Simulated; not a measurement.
Relative stability

The two ends of one reaction step of C2H5BF2, closed shell (PBE0-D4/def2-TZVP).

A:

```csv
atom,x (Å),y (Å),z (Å)
B1,-0.1258,1.1790,0.8100
C2,0.4442,-0.1879,0.3247
C3,-0.2380,-0.7973,-0.8931
H4,-1.2986,-0.9778,-0.7057
F5,-1.1376,1.7857,0.2117
F6,0.3846,1.8049,1.8591
H7,1.5174,-0.0462,0.1430
H8,0.4100,-0.8762,1.1790
H9,0.2171,-1.7501,-1.1703
H10,-0.1732,-0.1341,-1.7583
```

B:

B1  (-1.228, 1.176, 0.654)
C2  (1.292, -0.520, -0.103)
C3  (0.330, -1.094, -0.811)
H4  (-2.077, 0.651, 0.005)
F5  (-0.564, 2.213, 0.188)
F6  (-0.998, 0.804, 1.896)
H7  (1.881, 0.298, -0.502)
H8  (1.525, -0.843, 0.906)
H9  (-0.258, -1.913, -0.413)
H10  (0.097, -0.771, -1.820)
(Å)

Basis: def2-TZVPP; cores frozen in the correlated methods. B3LYP uses VWN-RPA correlation.

**Question.** Which structure is lower at CCSD(T), and by how much? (To be estimated.)

**Answer.** By the calculation: A, by 33.40 kcal/mol (electronic energy, against the other). By their contacts, A is C₂H₅BF₂ ([CH3][CH2][B]([F])[F]) and B is a complex of BHF₂ ([F][BH][F]) + C₂H₄ (C=C).

All methods give the same order:

```csv
method,E(B) − E(A) (kcal/mol)
SPW92,43.52
PBE-D4,35.71
BLYP-D4,29.42
r2SCAN-D4,36.49
B97M-V,36.37
PBE0-D4,38.37
B3LYP-D4,32.28
r2SCAN0-D4,38.40
BHLYP-D4,34.59
CAM-B3LYP-D4,34.87
wB97X-V,36.86
wB97M-V,35.14
B2PLYP,32.96
PBE-QIDH,39.09
RPA on PBE,31.86
HF,30.56
MP2,35.31
CCSD,33.84
CCSD(T),33.40
```

T1 diagnostic: at most 0.013.

Labels in which every atom is bracketed show which atoms are joined, not bond orders.

For scale, one of the runs: CCSD(T)/def2-TZVPP, 225 basis functions, launched by `dft run in.yaml --threads 4 --pin off --events-out ev --progress --plain --max-ram 9574MiB`. Hardware: 4 CPU threads of an Intel Xeon, shared host. Wall time 76 s; peak host memory 4 GiB.
